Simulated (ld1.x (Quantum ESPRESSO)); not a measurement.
# LDA (PZ) TM dataset for lanthanum (La), scalar-relativistic all-electron reference.

La, norm-conserving Troullier–Martins (Kleinman–Bylander form), made with ld1.x (Quantum ESPRESSO) 7.5 (LDA (PZ), scalar-relativistic). Core [Kr] 4d10, reference 4f0 5s2 5p6 5d2 6s1 6p0. Waves: 5s (bound): rc 2.45 bohr; 5d (bound): rc 1.00 bohr; 4f (bound, empty): rc 1.35 bohr; 5p (bound): rc 2.65 bohr. Local part: the p channel. Core correction: Bessel-smoothed model core inside 0.55 bohr.

Occupied shells without a wave of their own: 6s. They enter only through the test configuration that unscreens the potential, and ld1.x also counts them in the model core charge.

All-electron outer shells of the reference configuration (LDA (PZ), scalar-relativistic, ld1.x):

```json
{"shell": "4p", "level (eV)": "-197.98", "outermost node (bohr)": "0.34", "outermost maximum (bohr)": "0.63"}
{"shell": "4d", "level (eV)": "-102.20", "outermost node (bohr)": "0.32", "outermost maximum (bohr)": "0.68"}
{"shell": "5s", "level (eV)": "-37.52", "outermost node (bohr)": "0.77", "outermost maximum (bohr)": "1.41"}
{"shell": "5p", "level (eV)": "-21.03", "outermost node (bohr)": "0.83", "outermost maximum (bohr)": "1.58"}
{"shell": "6s", "level (eV)": "-3.31", "outermost node (bohr)": "1.87", "outermost maximum (bohr)": "3.88"}
{"shell": "4f", "level (eV)": "-3.02", "outermost node (bohr)": "–", "outermost maximum (bohr)": "0.75"}
{"shell": "5d", "level (eV)": "-2.28", "outermost node (bohr)": "0.95", "outermost maximum (bohr)": "2.30"}
{"shell": "6p", "level (eV)": "-1.14", "outermost node (bohr)": "2.23", "outermost maximum (bohr)": "5.24"}
```

**Question.** Is a potential produced?

**Answer.** No. ld1.x (Quantum ESPRESSO) 7.5 stopped with "run_pseudo: Errors in PS-KS equation": the pseudo-atom solver did not find the valence states with the expected number of nodes, which is the usual sign of a ghost state. Before that it printed "Warning: n=3, l=2 expected 0 nodes, found 2".

Timing: the run behind this lasted 1.4 s of wall time on one thread (processor not recorded).
